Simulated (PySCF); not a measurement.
Order these species by their calculated properties.

Species are written as SMILES; each is one conformer at its optimised geometry, gas phase, non-relativistic unless stated. Electronic properties by PySCF.

Dipoles, sizes and rotational constants follow the conformer. The torsions of the flexible species, by atom-mapped SMILES:
- `[CH3:1][c:2]1[cH:3][cH:4][cH:5][cH:6][c:7]1-[n:8]1[n:9][cH:10][cH:11][n:12]1`: C6–C7–N8–N9 0°
- `[F:1][c:2]1[cH:3][cH:4][cH:5][c:6]([PH:7][CH2:8][SiH3:9])[cH:10]1`: C5–C6–P7–C8 -81°, C6–P7–C8–Si9 -72°
- `[cH:1]1[cH:2][c:3]([CH:4]2[CH2:5][CH2:6]2)[n:7]2[n:8][n:9][cH:10][c:11]2[cH:12]1`: C2–C3–C4–C5 35°
- `[Cl:1][c:2]1[p:3][cH:4][o:5][c:6]1-[c:7]1[cH:8][cH:9][cH:10][cH:11][cH:12]1`: O5–C6–C7–C8 180°
- `[CH:1]#[C:2][CH2:3][P-:4][CH:5]([CH3:6])[CH3:7]`: C2–C3–P4–C5 -82°, C3–P4–C5–C6 58°

The conformers of `[H]/N=C\C1=CCCCS1(=O)=O` aren't listed.

Question: Rank by HOMO energy, lowest first (PBE0/pcSseg-1 at GFN2-xTB geometries).
A. `c1c(cccc1F)PC[SiH3]`
B. `CC1=CC=CC=C1N1N=CC=N1`
C. `c1cc(C2CC2)n2nncc2c1`
D. `[H]/N=C\C1=CCCCS1(=O)=O`
E. `Clc1pcoc1-c1ccccc1`
F. `Cc1pc2ccccc2n1C`
G. `Fc1cncc2occc12`

Answer: D (-7.69 eV), G (-7.19 eV), A (-7.06 eV), B (-6.73 eV), E (-6.56 eV), C (-6.28 eV), F (-5.73 eV).

Give the two extremes of that set in hartree.

`[H]/N=C\C1=CCCCS1(=O)=O`: -0.283 Eh; `Cc1pc2ccccc2n1C`: -0.210 Eh.

Question: Rank by dipole moment, lowest first (PBE0/pcSseg-1 at GFN2-xTB geometries).
A. `N#CC1=C[C@@H]2C=C(F)[C@H]1O2`
B. `ClC1=C(C2=CC=CC=C2)OC=P1`
C. `Fc1cncc2occc12`
D. `c1(C)pc2c(cccc2)n1C`
E. `c1c2cccc(n2nn1)C1CC1`
F. `Fc1cccc(PC[SiH3])c1`
G. `CC1=CC=CC=C1N1N=CC=N1`

Answer: G (0.50 D), B (1.88 D), F (2.39 D), C (2.84 D), D (3.78 D), A (4.19 D), E (4.55 D).

Give the two extremes of that set in atomic units.

`Cc1ccccc1-n1nccn1`: 0.19 au; `c1cc(C2CC2)n2nncc2c1`: 1.79 au.

Question: Rank by smallest rotational constant, lowest first (GFN2-xTB).
A. `c1ccc(cc1)-c1ocpc1Cl`
B. `Cc1c[p-]c([SiH3])c1`
C. `C#CC[P-]C(C)C`
D. `c1(PC[SiH3])cc(F)ccc1`
E. `N#CC1=C[C@@H]2C=C(F)[C@H]1O2`
F. `c1cc(C2CC2)n2nncc2c1`

Answer: A (0.372 GHz), D (0.520 GHz), F (0.591 GHz), B (0.913 GHz), E (0.968 GHz), C (1.243 GHz).

By how much do the two ends of that ranking differ?

By 0.871 GHz, between `C#CC[P-]C(C)C` and `Clc1pcoc1-c1ccccc1`.

Question: Rank by HOMO–LUMO gap, lowest first (PBE0/pcSseg-1 at GFN2-xTB geometries).
A. `n1cc2c(cco2)c(c1)F`
B. `c1cc(PC[SiH3])cc(c1)F`
C. `c1cc(C2CC2)n2nncc2c1`
D. `Cc1ccccc1-n1nccn1`

Answer: C (5.03 eV), D (5.63 eV), A (5.90 eV), B (6.19 eV).

By how much do the two ends of that ranking differ?

By 1.16 eV, between `Fc1cccc(PC[SiH3])c1` and `c1cc(C2CC2)n2nncc2c1`.

Timing: 10 timed runs behind this (PBE0/pcSseg-1 NMR shielding; inputs of 14 to 21 atoms) needed 29 s to 3.8 min of wall time each (median 60 s), on one thread of various Arm Neoverse and Intel Xeon processors (where recorded). Some hosts were shared with other jobs.
